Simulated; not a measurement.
Wavefunction ladder for C2H6MgS2 (`C[S][Mg][S]C`)

Cartesian coordinates in Å:
```
C -0.607 2.924 0.354
S -0.234 1.788 1.735
Mg 0.748 -0.001 0.707
S 1.719 -1.787 -0.334
C 0.318 -2.924 -0.626
H 0.298 3.253 -0.158
H -1.090 3.800 0.786
H -1.293 2.480 -0.367
H -0.441 -2.479 -1.269
H 0.722 -3.800 -1.134
H -0.140 -3.253 0.306
```

The species carries charge 0 and has multiplicity 1. Correlated methods include outer-core shells of Mg, which these sets cover unevenly. Geometry: relaxed with PBE0-D4/def2-TZVP. It is one conformer, not always the lowest. Frozen core, restricted reference. CBS rows extrapolate triple and quadruple zeta; past MP2 they add the triple-zeta difference. For Mg the program correlates outer-core shells too, which these sets cover unevenly, so the extrapolated numbers aren't a true limit.

```json
{"basis": "def2-SVP", "HF (Eh)": "-1073.59364", "MP2 corr.": "-0.58247"}
{"basis": "def2-TZVPP", "HF (Eh)": "-1074.02939", "MP2 corr.": "-0.89983"}
{"basis": "def2-QZVPP", "HF (Eh)": "-1074.06451", "MP2 corr.": "-0.99584"}
```

(1) Estimate the CCSD correlation energy and the (T) correction in each basis where they were run (hartree).

Answers

(1) 
| basis | CCSD corr. | (T) |
| --- | --- | --- |
| def2-SVP | -0.64219 | -0.01917 |
| def2-TZVPP | -0.96206 | -0.03634 |
| CBS(def2) | -1.12918 | as TZ |

Wall times of runs on this molecule (11 atoms): PBE0-D4/def2-SVP single point, 0.75 s; PBE0-D4/def2-TZVPP single point, 2.8 s; PBE0-D4/def2-QZVPP single point, 5.5 s; MP2/def2-QZVPP single point, 15 s; PBE0-D4/def2-TZVP relaxation, 74 s; PBE0-D4/def2-TZVP vibrational analysis, 94 s. They ran on 4 threads of Intel Xeon 6975P-C. The hosts were shared, so the times are rough. The program was a development build.
